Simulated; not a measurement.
**Nudged elastic band run: CH4AlLiO**

Input:

```yaml
crystal:
  periodic: [false, false, false]
  atoms:
    - { symbol: Li, position_ang: [-1.330108, 0.844681, -3.605694] }
    - { symbol: Al, position_ang: [0.088691, 0.721817, -1.35649] }
    - { symbol: O, position_ang: [-0.489965, -0.302541, -0.069155] }
    - { symbol: C, position_ang: [-0.028038, -0.605444, 1.202218] }
    - { symbol: H, position_ang: [1.469173, 1.436627, -0.876692] }
    - { symbol: H, position_ang: [0.90288, -0.078729, 1.447779] }
    - { symbol: H, position_ang: [0.16118, -1.680776, 1.299204] }
    - { symbol: H, position_ang: [-0.773823, -0.335624, 1.958831] }
basis:
  gaussian: { orbitals: cc-pVDZ }
hamiltonian:
  xc: hf
neb:
  order_check: false
  images: 9
  f_tol: 0.05
  max_iterations: 60
  final_atoms:
    - { symbol: Li, position_ang: [-1.00744845, 1.08001873, -3.65963804] }
    - { symbol: Al, position_ang: [1.00699571, 1.38434993, -1.47683689] }
    - { symbol: O, position_ang: [-0.10928138, 0.00723231, -0.1260838] }
    - { symbol: C, position_ang: [0.18818339, -0.44783614, 1.18248286] }
    - { symbol: H, position_ang: [-0.9131679, -0.3634916, -0.46316368] }
    - { symbol: H, position_ang: [1.12008914, 0.03029972, 1.47382025] }
    - { symbol: H, position_ang: [0.31617374, -1.5308358, 1.19210799] }
    - { symbol: H, position_ang: [-0.60155425, -0.15972615, 1.87731232] }
  initial_path:
    images:
      - { positions_ang: [[-1.330108, 0.844681, -3.605694], [0.088691, 0.721817, -1.35649], [-0.489965, -0.302541, -0.069155], [-0.028038, -0.605444, 1.202218], [1.469173, 1.436627, -0.876692], [0.90288, -0.078729, 1.447779], [0.16118, -1.680776, 1.299204], [-0.773823, -0.335624, 1.958831]] }
      - { positions_ang: [[-1.35052803, 0.86426359, -3.58696519], [0.09331859, 0.72073663, -1.4069874], [-0.37922356, -0.23287212, -0.07181673], [-0.0073157, -0.58489807, 1.20283847], [1.36522607, 1.29996326, -0.83236587], [0.89036178, -0.06689598, 1.52179731], [0.1870316, -1.65930457, 1.2701666], [-0.79888075, -0.34098173, 1.9033338]] }
      - { positions_ang: [[-1.37094805, 0.88384618, -3.56823638], [0.09794618, 0.71965625, -1.4574848], [-0.26848213, -0.16320325, -0.07447845], [0.01340661, -0.56435213, 1.20345895], [1.26127914, 1.16329952, -0.78803973], [0.87784355, -0.05506296, 1.59581561], [0.2128832, -1.63783315, 1.2411292], [-0.8239385, -0.34633947, 1.8478366]] }
      - { positions_ang: [[-1.39136808, 0.90342878, -3.54950757], [0.10257378, 0.71857588, -1.5079822], [-0.15774069, -0.09353437, -0.07714018], [0.03412891, -0.5438062, 1.20407942], [1.1573322, 1.02663577, -0.7437136], [0.86532533, -0.04322995, 1.66983392], [0.2387348, -1.61636172, 1.2120918], [-0.84899625, -0.3516972, 1.7923394]] }
      - { positions_ang: [[-1.41178811, 0.92301137, -3.53077875], [0.10720137, 0.71749551, -1.55847961], [-0.04699926, -0.02386549, -0.0798019], [0.05485122, -0.52326026, 1.20469989], [1.05338527, 0.88997203, -0.69938746], [0.85280711, -0.03139693, 1.74385223], [0.2645864, -1.59489029, 1.18305441], [-0.874054, -0.35705493, 1.7368422]] }
      - { positions_ang: [[-1.43220814, 0.94259396, -3.51204994], [0.11182896, 0.71641514, -1.60897701], [0.06374218, 0.04580338, -0.08246363], [0.07557352, -0.50271433, 1.20532037], [0.94943834, 0.75330829, -0.65506133], [0.84028888, -0.01956391, 1.81787053], [0.290438, -1.57341887, 1.15401701], [-0.89911175, -0.36241266, 1.681345]] }
      - { positions_ang: [[-1.3472562, 0.97007891, -3.54156756], [0.29086231, 0.8500021, -1.58254898], [0.02913747, 0.03808917, -0.09118766], [0.09809549, -0.49173869, 1.20075286], [0.57691709, 0.52994831, -0.6166818], [0.89624894, -0.00959118, 1.74906048], [0.29558515, -1.56490225, 1.1616352], [-0.83960025, -0.32187536, 1.72053847]] }
      - { positions_ang: [[-1.26230426, 0.99756387, -3.57108518], [0.46989566, 0.98358905, -1.55612096], [-0.00546724, 0.03037495, -0.0999117], [0.12061747, -0.48076305, 1.19618536], [0.20439584, 0.30658833, -0.57830227], [0.95220899, 0.00038154, 1.68025042], [0.3007323, -1.55638564, 1.1692534], [-0.78008875, -0.28133806, 1.75973193]] }
      - { positions_ang: [[-1.17735233, 1.02504882, -3.6006028], [0.64892901, 1.11717601, -1.52969294], [-0.04007196, 0.02266074, -0.10863573], [0.14313944, -0.46978742, 1.19161786], [-0.16812541, 0.08322835, -0.53992274], [1.00816904, 0.01035427, 1.61144036], [0.30587944, -1.54786902, 1.17687159], [-0.72057725, -0.24080075, 1.79892539]] }
      - { positions_ang: [[-1.09240039, 1.05253377, -3.63012042], [0.82796236, 1.25076297, -1.50326492], [-0.07467667, 0.01494653, -0.11735977], [0.16566142, -0.45881178, 1.18705036], [-0.54064665, -0.14013162, -0.50154321], [1.06412909, 0.02032699, 1.54263031], [0.31102659, -1.53935241, 1.18448979], [-0.66106575, -0.20026345, 1.83811886]] }
      - { positions_ang: [[-1.00744845, 1.08001873, -3.65963804], [1.00699571, 1.38434993, -1.47683689], [-0.10928138, 0.00723231, -0.1260838], [0.18818339, -0.44783614, 1.18248286], [-0.9131679, -0.3634916, -0.46316368], [1.12008914, 0.03029972, 1.47382025], [0.31617374, -1.5308358, 1.19210799], [-0.60155425, -0.15972615, 1.87731232]] }
```

Command:

```bash
$ dft run input.yaml --threads 1 --pin off --max-ram 2048MiB --backend cpu --events-out ev --progress --plain --runs-dir out
```

Output, in part (warnings, iteration lines, the closing report on the highest movable image, with atoms numbered from 0):

```
NEB end point (image 0): max|allowed force component| = 1.231e-2 eV/Å (the criterion of neb.relax_end_points is 1.000e-2)
NEB end point (image 10): max|allowed force component| = 1.699e-2 eV/Å (the criterion of neb.relax_end_points is 1.000e-2)
NEB iter   1: max|band force component| = 2.309e2 eV/Å  barrier→ = 35.4455 eV  barrier← = 33.3617 eV  Δτ_max = 0.1962 Å  (656 SCF iters)
NEB iter   2: max|band force component| = 5.731e1 eV/Å  barrier→ = 11.4615 eV  barrier← = 9.3777 eV  Δτ_max = 0.1992 Å  (385 SCF iters)
NEB iter   3: max|band force component| = 3.578e1 eV/Å  barrier→ = 7.7074 eV  barrier← = 5.6236 eV  Δτ_max = 0.2000 Å  (374 SCF iters)
NEB iter   4: max|band force component| = 1.529e1 eV/Å  barrier→ = 4.8452 eV  barrier← = 2.7614 eV  Δτ_max = 0.1891 Å  (377 SCF iters)
NEB iter   5: max|band force component| = 6.561e0 eV/Å  barrier→ = 3.8776 eV  barrier← = 1.7938 eV  Δτ_max = 0.1987 Å  (388 SCF iters)
NEB iter   6: max|band force component| = 2.441e0 eV/Å  barrier→ = 4.0837 eV  barrier← = 1.9999 eV  Δτ_max = 0.2000 Å  (387 SCF iters)
NEB iter   7: max|band force component| = 2.645e0 eV/Å  barrier→ = 4.4189 eV  barrier← = 2.3351 eV  Δτ_max = 0.1023 Å  (395 SCF iters)
NEB iter   8: max|band force component| = 2.992e0 eV/Å  barrier→ = 4.3564 eV  barrier← = 2.2726 eV  Δτ_max = 0.0498 Å  (397 SCF iters)
NEB iter   9: max|band force component| = 1.796e0 eV/Å  barrier→ = 4.1775 eV  barrier← = 2.0937 eV  Δτ_max = 0.1015 Å  (399 SCF iters)
NEB iter  10: max|band force component| = 1.866e0 eV/Å  barrier→ = 4.0028 eV  barrier← = 1.9189 eV  Δτ_max = 0.1973 Å  (393 SCF iters)
NEB iter  11: max|band force component| = 1.358e0 eV/Å  barrier→ = 3.7826 eV  barrier← = 1.6988 eV  Δτ_max = 0.0997 Å  (396 SCF iters)
NEB iter  12: max|band force component| = 8.008e-1 eV/Å  barrier→ = 3.8007 eV  barrier← = 1.7169 eV  Δτ_max = 0.1007 Å  (404 SCF iters)
NEB iter  13: max|band force component| = 5.674e-1 eV/Å  barrier→ = 3.6191 eV  barrier← = 1.5353 eV  Δτ_max = 0.1009 Å  (395 SCF iters)
NEB iter  14: max|band force component| = 9.597e-1 eV/Å  barrier→ = 3.3828 eV  barrier← = 1.2990 eV  Δτ_max = 0.0499 Å  (403 SCF iters)
NEB iter  15: max|band force component| = 9.819e-1 eV/Å  barrier→ = 3.2437 eV  barrier← = 1.1599 eV  CI = image 4  Δτ_max = 0.1023 Å  (397 SCF iters)
NEB iter  16: max|band force component| = 1.488e0 eV/Å  barrier→ = 3.2899 eV  barrier← = 1.2061 eV  CI = image 4  Δτ_max = 0.2000 Å  (398 SCF iters)
NEB iter  17: max|band force component| = 2.274e0 eV/Å  barrier→ = 3.3975 eV  barrier← = 1.3137 eV  CI = image 4  Δτ_max = 0.2000 Å  (385 SCF iters)
NEB iter  18: max|band force component| = 2.709e0 eV/Å  barrier→ = 3.5498 eV  barrier← = 1.4660 eV  CI = image 4  Δτ_max = 0.1994 Å  (391 SCF iters)
NEB iter  19: max|band force component| = 8.066e-1 eV/Å  barrier→ = 3.9014 eV  barrier← = 1.8176 eV  CI = image 4  Δτ_max = 0.1988 Å  (377 SCF iters)
NEB iter  20: max|band force component| = 6.502e-1 eV/Å  barrier→ = 3.8463 eV  barrier← = 1.7625 eV  CI = image 4  Δτ_max = 0.2000 Å  (394 SCF iters)
NEB iter  21: max|band force component| = 5.258e-1 eV/Å  barrier→ = 3.7996 eV  barrier← = 1.7158 eV  CI = image 4  Δτ_max = 0.2000 Å  (388 SCF iters)
NEB iter  22: max|band force component| = 3.377e-1 eV/Å  barrier→ = 3.7643 eV  barrier← = 1.6805 eV  CI = image 4  Δτ_max = 0.2000 Å  (390 SCF iters)
NEB iter  23: max|band force component| = 3.030e-1 eV/Å  barrier→ = 3.7310 eV  barrier← = 1.6472 eV  CI = image 4  Δτ_max = 0.2000 Å  (387 SCF iters)
NEB iter  24: max|band force component| = 2.658e-1 eV/Å  barrier→ = 3.7165 eV  barrier← = 1.6327 eV  CI = image 4  Δτ_max = 0.1520 Å  (390 SCF iters)
NEB iter  25: max|band force component| = 2.115e-1 eV/Å  barrier→ = 3.7096 eV  barrier← = 1.6258 eV  CI = image 4  Δτ_max = 0.1367 Å  (391 SCF iters)
NEB iter  26: max|band force component| = 1.002e-1 eV/Å  barrier→ = 3.7078 eV  barrier← = 1.6240 eV  CI = image 4  Δτ_max = 0.0661 Å  (394 SCF iters)
NEB iter  27: max|band force component| = 6.571e-2 eV/Å  barrier→ = 3.7074 eV  barrier← = 1.6236 eV  CI = image 4  Δτ_max = 0.0465 Å  (381 SCF iters)
NEB iter  28: max|band force component| = 4.067e-2 eV/Å  barrier→ = 3.7073 eV  barrier← = 1.6235 eV  CI = image 4  Δτ_max = 0.0000 Å  (993 SCF iters)
Total energy: -9913.37439582 eV, -364.3097895200 hartree
Atom 0 at    -1.970083     1.352983    -2.819695 Å, force    -0.000118    -0.000112     0.000640 eV/Å
Atom 1 at     0.463178     0.519121    -1.816214 Å, force     0.002119    -0.002482    -0.000803 eV/Å
Atom 2 at     0.494036    -0.499744    -0.182777 Å, force    -0.004558     0.011001     0.007222 eV/Å
Atom 3 at    -0.038164    -0.357552     1.104382 Å, force     0.005816    -0.006327    -0.017481 eV/Å
Atom 4 at     1.619655    -0.057854    -0.646909 Å, force    -0.004897    -0.003659     0.003565 eV/Å
Atom 5 at     0.384398     0.511500     1.618361 Å, force     0.001356     0.003397     0.003776 eV/Å
Atom 6 at     0.171909    -1.247080     1.701414 Å, force     0.000351    -0.000367     0.002514 eV/Å
Atom 7 at    -1.124939    -0.221363     1.041440 Å, force    -0.000068    -0.001451     0.000567 eV/Å
Dipole moment:    -1.115392     0.415281    -0.233349 e Å
```

It converged. The profile has 2 maxima (images 4, 7) with wells between them (image 5): this band takes more than one step, which may be the mechanism or a detour left from its start path. Neighbouring images differ by up to 2.8 eV, so the band resolves the path poorly. A vibrational analysis at the climbing image gives one clearly imaginary mode, 2174i cm⁻¹: a first-order saddle point. The orbitals stay closed-shell, which can raise the energy where a bond breaks towards radicals; this wasn't checked here.

Final band (atoms are numbered from 1 in the order of the input):

```tsv
image	path coordinate (Å)	energy (eV)	Al2–H5 (Å)	O3–H5 (Å)
0	0.00	0.00	1.63	2.74
1	0.85	0.02	1.63	2.76
2	1.70	0.15	1.62	2.75
3	2.56	0.87	1.59	2.23
4	3.41	3.71	1.74	1.30
5	4.51	2.13	2.68	0.95
6	5.62	2.20	2.88	0.95
7	6.72	2.24	3.18	0.95
8	7.83	2.22	3.08	0.95
9	8.93	2.13	2.79	0.95
10	10.04	2.08	2.79	0.95
```

Run time: 2.8 min on 1 thread of AMD EPYC 9R45 96-Core Processor (Zen 5), with other jobs on the host, peak memory 0.17 GiB.
